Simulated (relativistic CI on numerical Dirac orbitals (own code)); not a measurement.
## Electric-dipole transitions in Ra82+

Method of calculation: Dirac-Coulomb-Breit CI, separate exchange-only KLI orbitals for each configuration, model QED, unscaled Slater integrals (own radial code, finite nucleus).

Configuration list (outside the closed core 1s2): 2s²2p², 2s2p³, 2p⁴, 2s²2p3s, 2p³3s, 2s²2p3p, 2p³3p, 2s²2p3d, 2p³3d, 2s2p²3s, 2s2p²3p, 2s2p²3d, 2s²2p4s, 2s²2p4p, 2s²2p4d, 2s²2p4f, 2s²3s², 2s²3s3p, 2s²3s3d, 2s²2p5s, 2s²3p², 2s2p²4s, 2s²2p5p, 2s²2p5d, 2s²2p5f, 2s²2p5g, 2s2p²4p, 2s²3p3d, 2s2p²4d, 2s2p²4f, 2s2p3s², 2s²3d², 2s2p3s3p, 2s2p3s3d, 2s2p3p², 2s2p3p3d. Levels of other configurations are missing.

```tsv
λ vac (Å)	Lower	Upper	A (s⁻¹)	gf	Branching (%)
0.7256	2s²2p² ¹D2 [3]	2s²2p3d ³F°3 [70]	3.19e+15	1.76e+00	96.4
0.7270	2s2p³ ³D°3 [9]	2s2p²3d ³F4 [195]	3.23e+15	2.30e+00	98.7
0.7278	2s²2p² ³P0 [1]	2s²2p3d ³D°1 [32]	4.27e+15	1.02e+00	88.5
0.7286	2s2p³ ³P°2 [4]	2s2p²3d ³D2 [93]	3.55e+15	1.41e+00	85.2
0.7290	2s2p³ ¹P°1 [5]	2s2p²3d ³F2 [102]	4.15e+15	1.65e+00	94.2
0.7290	2s2p³ ³P°2 [4]	2s2p²3d ³D3 [92]	3.39e+15	1.89e+00	92.7
0.8803	2s²2p² ³P2 [6]	2s²2p3d ³D°3 [83]	4.27e+15	3.47e+00	97.4
0.8828	2s²2p² ³P1 [2]	2s²2p3d ³P°2 [33]	2.70e+15	1.58e+00	89.7
0.8830	2s2p³ ¹P°1 [17]	2s2p²3d ³P2 [240]	5.01e+15	2.93e+00	92.4
0.8834	2s2p³ ⁵S°2 [8]	2s2p²3d ³F3 [107]	4.15e+15	3.40e+00	95.7
0.8835	2s²2p² ¹D2 [3]	2s²2p3d ³F°3 [34]	3.15e+15	2.58e+00	100.0
0.8838	2s2p³ ³D°3 [9]	2s2p²3d ³F4 [111]	4.01e+15	4.22e+00	99.5
0.8840	2s2p³ ³D°3 [9]	2s2p²3d ³D3 [110]	2.41e+15	1.98e+00	78.4
0.8846	2s2p³ ³P°2 [4]	2s2p²3d ³D3 [39]	3.15e+15	2.59e+00	100.0
0.8850	2s2p³ ³S°1 [11]	2s2p²3d ³P2 [117]	4.06e+15	2.38e+00	87.3
0.8854	2s2p³ ¹D°2 [12]	2s2p²3d ¹F3 [118]	4.40e+15	3.62e+00	97.3
0.8876	2p⁴ ³P2 [14]	2p³3d ³D°3 [135]	5.10e+15	4.22e+00	98.3
0.8905	2s2p³ ¹P°1 [5]	2s2p²3d ³D2 [40]	2.82e+15	1.68e+00	90.0
2.6521	2s²2p3d ³F°3 [34]	2s²2p4f ³G4 [149]	6.69e+14	6.35e+00	96.9
2.6529	2s2p²3d ³D3 [39]	2s2p²4f ³F°4 [159]	6.67e+14	6.33e+00	97.0
```

Terms are leading LS components. Brackets give the number of a level in order of energy, since labels repeat. The list gives strong lines, with weight on those to low levels, without lines whose two gauges differ by over a factor of 2.5, among the lowest 400 of 791 levels, so that lines to higher ones, which can be the strongest, are missing. Levels whose partners in the same complex of configurations lie outside the list can be far off, and so can their lines. Rates are taken at the computed energies, electric ones in the length gauge.

At this charge energies of transitions that change n are usually good to better than 1 %, and those within a shell (Δn = 0) to a few per cent.

LS names give the leading component of a level, which can be under half, so a name can repeat, a term be missing and a line seem to break the LS rules.

Cost: the calculation behind this needed 5.2 s of wall time on one thread (processor not recorded).
